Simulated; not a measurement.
Molecular dynamics of C$_{3}$H$_{3}$ClF$_{2}$Si

Input:

```yaml
crystal:
  periodic: [false, false, false]
  atoms:
    - { symbol: C, position_ang: [0.435376, -1.049928, 1.202004] }
    - { symbol: C, position_ang: [-0.009278, -0.161966, 0.053415] }
    - { symbol: C, position_ang: [-0.357884, -0.289062, -1.280494] }
    - { symbol: F, position_ang: [-0.462873, -1.308207, -2.171021] }
    - { symbol: Si, position_ang: [-0.429077, 1.42876, -0.714412] }
    - { symbol: F, position_ang: [-1.801888, 2.273344, -0.397821] }
    - { symbol: Cl, position_ang: [1.046287, 2.889036, -1.203506] }
    - { symbol: H, position_ang: [0.450673, -2.116014, 0.89948] }
    - { symbol: H, position_ang: [-0.24338, -0.945143, 2.073764] }
    - { symbol: H, position_ang: [1.455145, -0.77202, 1.541391] }
basis:
  gaussian: { orbitals: STO-3G }
hamiltonian:
  xc: pbe
md:
  timestep: 0.5
  n_steps: 400
  ensemble: nve
  temperature: 500.0
  initial_velocities: maxwell_boltzmann
  seed: 903362
scf:
  lower_state_search: "off"
```

Launched with:

```bash
$ dft run input.yaml --threads 1 --pin off --max-ram 2048MiB --backend cpu --events-out ev --progress --plain --runs-dir out
```

It starts from a relaxed structure.

Output, in part (step lines, the closing report, with atoms numbered from 0):

```
md step     0: t =     0.00 fs  T =   500.0 K  F+E_penalty+E_count = -28630.08499325 eV  E_kin = 0.517040 eV  conserved = -28629.56795325 eV  (15 SCF iters)
md step     1: t =     0.50 fs  T =   496.0 K  F+E_penalty+E_count = -28630.08083102 eV  E_kin = 0.512925 eV  conserved = -28629.56790561 eV  (21 SCF iters)
md step     2: t =     1.00 fs  T =   484.8 K  F+E_penalty+E_count = -28630.06912203 eV  E_kin = 0.501345 eV  conserved = -28629.56777738 eV  (22 SCF iters)
md step     3: t =     1.50 fs  T =   468.3 K  F+E_penalty+E_count = -28630.05189041 eV  E_kin = 0.484277 eV  conserved = -28629.56761293 eV  (22 SCF iters)
md step     4: t =     2.00 fs  T =   449.0 K  F+E_penalty+E_count = -28630.03174340 eV  E_kin = 0.464285 eV  conserved = -28629.56745863 eV  (22 SCF iters)
md step     5: t =     2.50 fs  T =   429.2 K  F+E_penalty+E_count = -28630.01113909 eV  E_kin = 0.443789 eV  conserved = -28629.56734962 eV  (22 SCF iters)
md step     6: t =     3.00 fs  T =   410.5 K  F+E_penalty+E_count = -28629.99182470 eV  E_kin = 0.424522 eV  conserved = -28629.56730247 eV  (22 SCF iters)
md step     7: t =     3.50 fs  T =   393.8 K  F+E_penalty+E_count = -28629.97456164 eV  E_kin = 0.407246 eV  conserved = -28629.56731584 eV  (22 SCF iters)
[... lines left out ...]
md step   397: t =   198.50 fs  T =   319.7 K  F+E_penalty+E_count = -28629.89772587 eV  E_kin = 0.330583 eV  conserved = -28629.56714240 eV  (22 SCF iters)
md step   398: t =   199.00 fs  T =   320.5 K  F+E_penalty+E_count = -28629.89860792 eV  E_kin = 0.331465 eV  conserved = -28629.56714335 eV  (22 SCF iters)
md step   399: t =   199.50 fs  T =   326.3 K  F+E_penalty+E_count = -28629.90460873 eV  E_kin = 0.337373 eV  conserved = -28629.56723610 eV  (22 SCF iters)
md step   400: t =   200.00 fs  T =   335.4 K  F+E_penalty+E_count = -28629.91426275 eV  E_kin = 0.346867 eV  conserved = -28629.56739571 eV  (21 SCF iters)
Total energy: -28629.91428492 eV, -1052.1299439178 hartree
Atom 0 at     0.490602    -1.174424     1.168193 Å, force     0.320601     0.292229     0.270885 eV/Å
Atom 1 at     0.011675    -0.195001     0.086266 Å, force    -0.190677     1.145814    -1.155709 eV/Å
Atom 2 at    -0.374728    -0.290697    -1.264235 Å, force     0.034222    -0.652399     0.920814 eV/Å
Atom 3 at    -0.566949    -1.364645    -2.096450 Å, force     0.155499     0.607589     0.118379 eV/Å
Atom 4 at    -0.424202     1.447261    -0.718990 Å, force     0.596200    -0.673358     0.520281 eV/Å
Atom 5 at    -1.785955     2.332950    -0.444670 Å, force     0.101269    -0.180777     0.021969 eV/Å
Atom 6 at     1.065075     2.939729    -1.215847 Å, force    -0.317599    -0.406691     0.067258 eV/Å
Atom 7 at     1.498604    -0.908973     1.632761 Å, force    -0.761094    -0.240074    -0.929100 eV/Å
Atom 8 at     0.514722    -2.184228     0.689764 Å, force     0.253199     0.171553     0.488711 eV/Å
Atom 9 at    -0.193192    -1.201410     2.048915 Å, force    -0.191620    -0.063884    -0.323489 eV/Å
Dipole moment:    -0.341121    -0.459329     0.198286 e Å
```

The steps, from the saved trajectory:

| time (fs) | T (K) | potential energy less start (eV) | conserved less start (meV/atom) |
| --- | --- | --- | --- |
| 0.0 | 500 | 0.000 | 0.00 |
| 6.5 | 309 | 0.198 | 0.07 |
| 13.0 | 287 | 0.220 | 0.06 |
| 19.5 | 258 | 0.250 | 0.04 |
| 26.0 | 251 | 0.258 | 0.05 |
| 32.5 | 236 | 0.273 | 0.05 |
| 39.0 | 210 | 0.300 | 0.05 |
| 45.5 | 152 | 0.361 | 0.06 |
| 52.0 | 125 | 0.388 | 0.05 |
| 58.5 | 216 | 0.294 | 0.04 |
| 65.0 | 234 | 0.275 | 0.07 |
| 71.5 | 331 | 0.175 | 0.04 |
| 78.0 | 238 | 0.272 | 0.05 |
| 84.5 | 318 | 0.189 | 0.04 |
| 91.0 | 313 | 0.194 | 0.07 |
| 97.5 | 332 | 0.174 | 0.05 |
| 104.0 | 299 | 0.208 | 0.04 |
| 110.5 | 279 | 0.230 | 0.06 |
| 117.0 | 172 | 0.340 | 0.07 |
| 123.5 | 211 | 0.299 | 0.03 |
| 130.0 | 257 | 0.252 | 0.04 |
| 136.5 | 176 | 0.336 | 0.07 |
| 143.0 | 238 | 0.271 | 0.03 |
| 149.5 | 147 | 0.366 | 0.06 |
| 156.0 | 245 | 0.264 | 0.03 |
| 162.5 | 225 | 0.285 | 0.06 |
| 169.0 | 313 | 0.194 | 0.06 |
| 175.5 | 303 | 0.204 | 0.02 |
| 182.0 | 314 | 0.193 | 0.02 |
| 188.5 | 285 | 0.223 | 0.09 |
| 195.0 | 339 | 0.167 | 0.04 |

All steps were run. The conserved energy stayed within 0.092 meV per atom of its start (net change 0.056 meV per atom), so the integration is sound. The temperature averaged 0.51 of the 500 K drawn at the start: a run that starts near a minimum puts about half its kinetic energy into the potential. A run of 0.2 ps of so small a system gives no equilibrium averages. Limits of this set-up: minimal basis.

The same pairs are bonded in the first frame and the last. Pairs count as bonded within 1.25 times the sum of covalent radii (0.12 Å more for H–H).

Last frame:

```xyz
10
Properties=species:S:1:pos:R:3
C 0.491 -1.174 1.168
C 0.012 -0.195 0.086
C -0.375 -0.291 -1.264
F -0.567 -1.365 -2.096
Si -0.424 1.447 -0.719
F -1.786 2.333 -0.445
Cl 1.065 2.940 -1.216
H 1.499 -0.909 1.633
H 0.515 -2.184 0.690
H -0.193 -1.201 2.049
```

The run took 6.8 min on 1 CPU thread of a shared host.
